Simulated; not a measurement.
`B[SiH2][B](O)[AlH2]` + `N=C(N)O` → `N/C(O)=[N]\[AlH2]` + `B[SiH2]BO`  (cleavage of the Al–B bond)

Computed with an electronic-structure code on PBE0-D4/def2-TZVP structures; ΔE is electronic, products minus reactants. CCSD(T)/CBS is the MP2 limit (def2-TZVPP, def2-QZVPP) plus CCSD(T) − MP2 in def2-TZVPP, frozen cores. DFT in def2-TZVPP. B3LYP here is the variant with VWN-RPA as its local correlation; programs differ in this. Each species was taken in one conformer, which may not be the lowest.

```
             level  ΔE (kJ/mol)  difference from CCSD(T)/CBS
            PBE-D4       -122.4                         32.0
         r2SCAN-D4       -141.5                         12.9
           PBE0-D4       -136.2                         18.2
          B3LYP-D4       -156.8                         -2.4
           ωB97X-V       -159.7                         -5.3
           ωB97M-V       -157.4                         -3.0
            B2PLYP       -165.0                        -10.6
               PBE       -124.7                         29.7
            r2SCAN       -142.0                         12.4
              PBE0       -138.2                         16.2
             B3LYP       -160.6                         -6.2
     HF/def2-TZVPP       -195.2                        -40.8
    MP2/def2-TZVPP       -170.0                        -15.6
SCS-MP2/def2-TZVPP       -173.7                        -19.3
   CCSD/def2-TZVPP       -162.3                         -7.9
CCSD(T)/def2-TZVPP       -155.5                         -1.1
     HF/def2-QZVPP       -195.3                        -40.9
    MP2/def2-QZVPP       -169.5                        -15.1
SCS-MP2/def2-QZVPP       -173.2                        -18.8
      HF/CBS(def2)       -195.4                        -41.0
     MP2/CBS(def2)       -169.0                        -14.6
    CCSD/CBS(def2)       -161.2                         -6.8
       CCSD(T)/CBS       -154.4                            0
```

Largest T1 diagnostic among the species: 0.020, so the coupled-cluster value is less sure than usual.

The D4 term adds +3.8 kJ/mol with B3LYP and +2.0 kJ/mol with PBE0; it sums over pairs of atoms, weighted by their polarisabilities, and B3LYP, whose exchange is more repulsive, gets the larger term. From PBE to PBE0 (25 % exact exchange), in def2-TZVPP and without D4, ΔE moves by −13.5 kJ/mol.

CCSD(T)/CBS has its own doubt, a few kJ/mol and more with outer-core shells, so smaller differences from it don't rank the levels.

Wall-clock times of runs on species here (8 to 12 atoms): PBE-D4/def2-TZVPP single point (4 runs), 1.7 to 2.4 s each on 2 to 4 threads; B3LYP-D4/def2-TZVPP single point (4 runs), 2.7 to 4.2 s each on 2 to 4 threads; wB97X-V/def2-TZVPP single point (4 runs), 5.5 to 8 s each on 2 to 4 threads; wB97M-V/def2-TZVPP single point (4 runs), 7.5 to 11 s each on 2 to 4 threads; PBE0-D4/def2-TZVP relaxation (4 runs), 18 to 47 s each on 2 to 4 threads; PBE0-D4/def2-TZVP vibrational analysis (2 runs), 64 to 89 s each on 2 threads. They ran on Arm Neoverse V2 or Intel Xeon Platinum 8488C. The hosts were shared, and the program was a development build.
